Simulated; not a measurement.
The input (input.yaml):

```yaml
crystal:
  periodic: [false, false, false]
  atoms:
    - { symbol: Hf, position_ang: [-0.34, 1.273, -0.1286] }
    - { symbol: "N", position_ang: [-0.4003, -1.2202, 0.8264] }
    - { symbol: F, position_ang: [-0.6203, 1.4259, -1.9603] }
    - { symbol: F, position_ang: [-1.9957, 1.8135, 0.5086] }
    - { symbol: F, position_ang: [0.7389, 2.618, 0.558] }
    - { symbol: H, position_ang: [0.7273, -1.1602, 0.1] }
    - { symbol: O, position_ang: [1.5315, -0.4809, -0.6286] }
    - { symbol: H, position_ang: [-0.1597, -1.4717, 1.7775] }
    - { symbol: H, position_ang: [-1.0042, -1.9471, 0.4628] }
    - { symbol: H, position_ang: [1.5226, -0.8503, -1.5159] }
basis:
  gaussian: { orbitals: def2-SVP }
hamiltonian:
  xc: pbe0
  dispersion: d4
relax:
  f_tol: 0.15
  max_steps: 25
  restrain:
    - { distance: [0, 6], at: 3.71, k: 30.0 }
    - { distance: [5, 1], at: 2.32, k: 30.0 }
    - { distance: [0, 1], at: 2.46, k: 30.0 }
    - { distance: [5, 6], at: 0.97, k: 30.0 }
```

Run as:

```bash
$ dft run input.yaml --threads 2 --pin off --max-ram 3072MiB --backend cpu --events-out ev --progress --plain --runs-dir out
```

Hardware: 2 threads of AMD EPYC 9R45 96-Core Processor (Zen 5) (shared host).

Q: Roughly how long does this run take, and how much memory?

A: 23 s, with a peak of 0.32 GiB, for 12 ionic steps.
